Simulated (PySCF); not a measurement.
Isomers of C2H12OSSi4, one GFN2-xTB conformer each. Single-point energies are computed at PBE0/pcSseg-1 (PySCF, gas phase, no added dispersion term), electronic only.

| SMILES | GFN2-xTB relative energy (kcal/mol) |
| --- | --- |
| O=C([SiH3])[SiH2][C@@H]([SiH3])S[SiH3] | 27.0 |
| CC(=O)[SiH2][Si@H]([SiH3])S[SiH3] | 0.0 |
| C[SiH2][Si@H]([SiH2]S)[SiH2]C=O | 41.1 |

Conformers: `[O:1]=[C:2]([SiH3:3])[SiH2:4][C@@H:5]([SiH3:6])[S:7][SiH3:8]` with O1–C2–Si4–C5 -27°, C2–Si4–C5–Si6 172°, Si4–C5–S7–Si8 115°; `[CH3:1][C:2](=[O:3])[SiH2:4][Si@H:5]([SiH3:6])[S:7][SiH3:8]` with C1–C2–Si4–Si5 -162°, C2–Si4–Si5–Si6 -37°, Si4–Si5–S7–Si8 74°; `[CH3:1][SiH2:2][Si@H:3]([SiH2:4][SH:5])[SiH2:6][CH:7]=[O:8]` with C1–Si2–Si3–Si4 64°, Si2–Si3–Si4–S5 69°, Si3–Si4–S5–H -175°, Si2–Si3–Si6–C7 109°, Si3–Si6–C7–O8 9°.

Q: What does PBE0/pcSseg-1 give for the same structures?

A: 
```tsv
SMILES	PBE0/pcSseg-1 E (Eh)	PBE0/pcSseg-1 (kcal/mol)	GFN2-xTB (kcal/mol)	point group
CC(=O)[SiH2][Si@H]([SiH3])S[SiH3]	-1713.95926	0.0	0.0	C1
C[SiH2][Si@H]([SiH2]S)[SiH2]C=O	-1713.94531	8.8	41.1	C1
O=C([SiH3])[SiH2][C@@H]([SiH3])S[SiH3]	-1713.90105	36.5	27.0	C1
```

Both levels put the same isomer lowest; measured from each level's own lowest isomer, the values differ by up to 32.3 kcal/mol (C[SiH2][Si@H]([SiH2]S)[SiH2]C=O: 41.1 against 8.8). As drawn, the lowest has an Si–Si bond, which the highest lacks.

Q: Which frontier levels, dipoles and rotational constants go with these structures?

A: 
```
                                SMILES  HOMO (eV, PBE0/pcSseg-1)  LUMO (eV)  dipole (D)        A, B, C (MHz)
     CC(=O)[SiH2][Si@H]([SiH3])S[SiH3]                     -6.83      -1.50        3.03   1274, 487.4, 415.9
       C[SiH2][Si@H]([SiH2]S)[SiH2]C=O                     -6.73      -1.99        3.94  818.8, 652.6, 447.4
O=C([SiH3])[SiH2][C@@H]([SiH3])S[SiH3]                     -6.48      -1.83        1.05   1074, 533.9, 402.0
```

Q: As an exercise, what shares would exp(−E/RT) give at 2000 K from these electronic energies alone (no entropy, no degeneracies)?

A: RT = 3.974 kcal/mol: CC(=O)[SiH2][Si@H]([SiH3])S[SiH3] 90.0 %, C[SiH2][Si@H]([SiH2]S)[SiH2]C=O 10.0 %, O=C([SiH3])[SiH2][C@@H]([SiH3])S[SiH3] under 0.1 %.

Time and hardware: 3 timed runs behind this (PBE0/pcSseg-1 NMR shielding; inputs of 20 atoms) needed 62 s to 1.7 min of wall time each, on one thread of Arm Neoverse N1 or Arm Neoverse V2. The hosts were shared with other jobs.
